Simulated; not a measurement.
Values are calculated unless marked as measured or tabulated.
Q: Th XXXIX, 52 electrons, occupied as [Kr] 4d10 4f6. Code: a radial shooting solver on a logarithmic mesh with Libxc functionals. Model: scalar-relativistic Kohn-Sham, PBE, spin-unpolarised, spherical densities, point nucleus. Some entries of the table are withheld. Estimate them.

orbital,occ.,eigenvalue (eV),r(max) (bohr)
1s,2,-111524.7,0.008436
2s,2,(1),0.04990
2p,6,-18524.54,0.04243
3s,2,(2),0.1409
3p,6,-5615.007,0.1431
3d,10,-4786.534,(3)
4s,2,-2611.296,0.3085
4p,6,-2289.543,(4)
4d,10,(5),(6)
4f,6,-1642.500,0.2739

A: 
(1) 2s eigenvalue (eV): -21863.49
(2) 3s eigenvalue (eV): -6549.017
(3) 3d r(max) (bohr): 0.1168
(4) 4p r(max) (bohr): 0.3261
(5) 4d eigenvalue (eV): -1967.179
(6) 4d r(max) (bohr): 0.3248

Timing: the calculation behind this needed 0.13 s (wall time) on one thread (processor not recorded).
